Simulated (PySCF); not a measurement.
Members of one series of related molecules.

All values: PBE0/pcSseg-1 (PySCF) at GFN2-xTB geometries, gas phase, one conformer each.

**Question.** Rank by the lowest IAO charge on any atom, lowest value first.
A. `C[C@@H]1CCNN1[SiH3]`
B. `C[C@H]1CCNN1[SiH](C)C`
C. `C[C@@H]1CCNN1`

**Answer.** B (-0.744 e), A (-0.455 e), C (-0.425 e).

**Question.** Rank by the highest IAO charge on any atom, highest value first.
A. `N1CC[C@H](C)N1C1CC1`
B. `C[C@@H]1CCNN1[SiH3]`
C. `CC(N1NCCC1)C`
D. `N1([C@H](CCN1)C)[SiH](C)C`

**Answer.** D (+1.039 e), B (+0.743 e), C (+0.249 e), A (+0.207 e).

**Question.** Rank by the highest Hirshfeld charge on any atom, lowest value first.
A. `C[C@H]1CCNN1C1CC1`
B. `[C@H]1(C)N([SiH3])NCC1`
C. `C[C@H]1CCNN1[SiH](C)C`
D. `CCCN1NCC[C@H]1C`

**Answer.** A (+0.091 e), D (+0.105 e), B (+0.331 e), C (+0.393 e).

All values together:

```json
{"SMILES": "CC(C)N1NCC[C@H]1C", "change": "parent", "formula": "C7H16N2", "μ (D)": "1.56", "HOMO (eV)": "-6.09", "LUMO (eV)": "1.29", "lowest IAO charge (e)": "-0.419 (C)", "highest IAO charge (e)": "+0.246 (H)", "lowest Hirshfeld charge (e)": "-0.133 (C)", "highest Hirshfeld charge (e)": "+0.105 (H)"}
{"SMILES": "C[C@H]1CCNN1[SiH](C)C", "change": "iPr replaced by SiHMe2", "formula": "C6H16N2Si", "μ (D)": "1.68", "HOMO (eV)": "-6.12", "LUMO (eV)": "1.06", "lowest IAO charge (e)": "-0.744 (C)", "highest IAO charge (e)": "+1.039 (Si)", "lowest Hirshfeld charge (e)": "-0.224 (C)", "highest Hirshfeld charge (e)": "+0.393 (Si)"}
{"SMILES": "C[C@H]1CCNN1C1CCC1", "change": "iPr replaced by cBu", "formula": "C8H16N2", "μ (D)": "1.62", "HOMO (eV)": "-6.22", "LUMO (eV)": "1.22", "lowest IAO charge (e)": "-0.415 (C)", "highest IAO charge (e)": "+0.246 (H)", "lowest Hirshfeld charge (e)": "-0.128 (C)", "highest Hirshfeld charge (e)": "+0.104 (H)"}
{"SMILES": "C[C@@H]1CCNN1[SiH3]", "change": "iPr replaced by SiH3", "formula": "C4H12N2Si", "μ (D)": "2.03", "HOMO (eV)": "-5.94", "LUMO (eV)": "0.76", "lowest IAO charge (e)": "-0.455 (N)", "highest IAO charge (e)": "+0.743 (Si)", "lowest Hirshfeld charge (e)": "-0.141 (N)", "highest Hirshfeld charge (e)": "+0.331 (Si)"}
{"SMILES": "CCN1NCC[C@@H]1C", "change": "iPr replaced by C2H5", "formula": "C6H14N2", "μ (D)": "1.60", "HOMO (eV)": "-6.05", "LUMO (eV)": "1.31", "lowest IAO charge (e)": "-0.421 (C)", "highest IAO charge (e)": "+0.247 (H)", "lowest Hirshfeld charge (e)": "-0.131 (C)", "highest Hirshfeld charge (e)": "+0.105 (H)"}
{"SMILES": "CCCN1NCC[C@H]1C", "change": "iPr replaced by nPr", "formula": "C7H16N2", "μ (D)": "1.71", "HOMO (eV)": "-6.06", "LUMO (eV)": "1.27", "lowest IAO charge (e)": "-0.419 (C)", "highest IAO charge (e)": "+0.247 (H)", "lowest Hirshfeld charge (e)": "-0.128 (C)", "highest Hirshfeld charge (e)": "+0.105 (H)"}
{"SMILES": "C[C@@H]1CCNN1", "change": "iPr replaced by H", "formula": "C4H10N2", "μ (D)": "1.99", "HOMO (eV)": "-6.80", "LUMO (eV)": "1.28", "lowest IAO charge (e)": "-0.425 (C)", "highest IAO charge (e)": "+0.246 (H)", "lowest Hirshfeld charge (e)": "-0.142 (N)", "highest Hirshfeld charge (e)": "+0.106 (H)"}
{"SMILES": "CC(C)N1CCCN1", "change": "CH3 replaced by H", "formula": "C6H14N2", "μ (D)": "1.53", "HOMO (eV)": "-5.99", "LUMO (eV)": "1.15", "lowest IAO charge (e)": "-0.439 (C)", "highest IAO charge (e)": "+0.249 (H)", "lowest Hirshfeld charge (e)": "-0.132 (C)", "highest Hirshfeld charge (e)": "+0.106 (H)"}
{"SMILES": "C[C@H]1CCNN1C1CC1", "change": "iPr replaced by cPr", "formula": "C7H14N2", "μ (D)": "1.68", "HOMO (eV)": "-5.90", "LUMO (eV)": "1.33", "lowest IAO charge (e)": "-0.419 (C)", "highest IAO charge (e)": "+0.207 (H)", "lowest Hirshfeld charge (e)": "-0.132 (N)", "highest Hirshfeld charge (e)": "+0.091 (H)"}
{"SMILES": "C[C@H]1CCNN1C", "change": "iPr replaced by CH3", "formula": "C5H12N2", "μ (D)": "1.57", "HOMO (eV)": "-6.23", "LUMO (eV)": "1.22", "lowest IAO charge (e)": "-0.417 (C)", "highest IAO charge (e)": "+0.246 (H)", "lowest Hirshfeld charge (e)": "-0.131 (N)", "highest Hirshfeld charge (e)": "+0.103 (H)"}
```

Conformers: `[CH3:1][CH:2]([CH3:3])[N:4]1[NH:5][CH2:6][CH2:7][C@H:8]1[CH3:9]` with C1–C2–N4–N5 -167°, C2–N4–N5–C6 -99°, N4–N5–C6–C7 -37°, N5–C6–C7–C8 31°, C6–C7–C8–C9 -135°; `[CH3:1][C@H:2]1[CH2:3][CH2:4][NH:5][N:6]1[SiH:7]([CH3:8])[CH3:9]` with N5–N6–Si7–C8 -85°, C1–C2–C3–C4 121°, C2–C3–C4–N5 -22°, C3–C4–N5–N6 36°, C4–N5–N6–Si7 112°; `[CH3:1][C@H:2]1[CH2:3][CH2:4][NH:5][N:6]1[CH:7]1[CH2:8][CH2:9][CH2:10]1` with N5–N6–C7–C8 61°, C1–C2–C3–C4 121°, C2–C3–C4–N5 -20°, C3–C4–N5–N6 33°, C4–N5–N6–C7 92°; `[CH3:1][C@@H:2]1[CH2:3][CH2:4][NH:5][N:6]1[SiH3:7]` with C1–C2–C3–C4 -108°, C2–C3–C4–N5 -31°, C3–C4–N5–N6 39°, C4–N5–N6–Si7 167°; `[CH3:1][CH2:2][N:3]1[NH:4][CH2:5][CH2:6][C@@H:7]1[CH3:8]` with C1–C2–N3–N4 65°, C2–N3–N4–C5 101°, N3–N4–C5–C6 36°, N4–C5–C6–C7 -33°, C5–C6–C7–C8 138°; `[CH3:1][CH2:2][CH2:3][N:4]1[NH:5][CH2:6][CH2:7][C@H:8]1[CH3:9]` with C1–C2–C3–N4 -65°, C2–C3–N4–N5 -67°, C3–N4–N5–C6 -102°, N4–N5–C6–C7 -36°, N5–C6–C7–C8 33°, C6–C7–C8–C9 -139°; `[CH3:1][C@@H:2]1[CH2:3][CH2:4][NH:5][NH:6]1` with C1–C2–C3–C4 -128°, C2–C3–C4–N5 -15°, C3–C4–N5–N6 31°, C4–N5–N6–C2 -36°; `[CH3:1][CH:2]([CH3:3])[N:4]1[CH2:5][CH2:6][CH2:7][NH:8]1` with C1–C2–N4–C5 -170°, C2–N4–C5–C6 -103°, N4–C5–C6–C7 -12°, C5–C6–C7–N8 -6°, C6–C7–N8–N4 22°; `[CH3:1][C@H:2]1[CH2:3][CH2:4][NH:5][N:6]1[CH:7]1[CH2:8][CH2:9]1` with N5–N6–C7–C8 69°, C1–C2–C3–C4 128°, C2–C3–C4–N5 18°, C3–C4–N5–N6 -38°, C4–N5–N6–C7 172°; `[CH3:1][C@H:2]1[CH2:3][CH2:4][NH:5][N:6]1[CH3:7]` with C1–C2–C3–C4 116°, C2–C3–C4–N5 -16°, C3–C4–N5–N6 31°, C4–N5–N6–C7 91°.

**Question.** Give the shifts from the parent, `CC(C)N1NCC[C@H]1C`.

**Answer.** 
```
               SMILES  change in μ (D)  change in HOMO (eV)  change in LUMO (eV)
C[C@H]1CCNN1[SiH](C)C            +0.12                -0.03                -0.23
   C[C@H]1CCNN1C1CCC1            +0.06                -0.13                -0.07
  C[C@@H]1CCNN1[SiH3]            +0.47                +0.15                -0.53
      CCN1NCC[C@@H]1C            +0.04                +0.04                +0.02
      CCCN1NCC[C@H]1C            +0.15                +0.03                -0.02
        C[C@@H]1CCNN1            +0.43                -0.71                -0.01
         CC(C)N1CCCN1            -0.03                +0.10                -0.14
    C[C@H]1CCNN1C1CC1            +0.12                +0.19                +0.04
        C[C@H]1CCNN1C            +0.01                -0.14                -0.07
```

Timing: 10 timed runs behind this (PBE0/pcSseg-1 NMR shielding; inputs of 16 to 26 atoms) took 38 s to 2.6 min of wall time each (median 70 s), on one thread of AMD EPYC 7B13 or Arm Neoverse V2 (where recorded). Some hosts were shared with other jobs, which can slow a run.
